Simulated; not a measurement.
Coulomb parameter of the 5f shell of the mendelevium ion Md2+ in the model configuration [Rn] 5f12 7s1, as a second difference U = [E(n + 0.5) + E(n - 0.5) - 2 E(n)] / (0.5)^2 with all orbitals relaxed. "Bare": the charge of the atom changes with n. "Screened": the 7s shell takes up the change at fixed total charge, which measures U(5f,5f) + U(7s,7s) - 2 U(5f,7s). All-electron calculation, scalar-relativistic Kohn-Sham, LDA (Slater exchange, Perdew-Wang correlation), spin-unpolarised, spherical densities, point nucleus. Program: a radial shooting solver on a logarithmic mesh with Libxc functionals.

case               configuration  E - E(n) (eV)
start              [Rn] 5f12 7s1          0.000
bare +0.5        [Rn] 5f12.5 7s1        -11.622
bare -0.5        [Rn] 5f11.5 7s1         15.453
screened +0.5  [Rn] 5f12.5 7s0.5         -3.835
screened -0.5  [Rn] 5f11.5 7s1.5          5.021

U(bare) = 15.326 eV, U(screened by 7s) = 4.741 eV, against the Slater integral F0(5f,5f) = 23.904 eV with frozen orbitals.

Time and hardware: 5 timed runs behind this needed 0.19 to 0.2 s of wall time each (median 0.2 s), on one thread (processor not recorded).
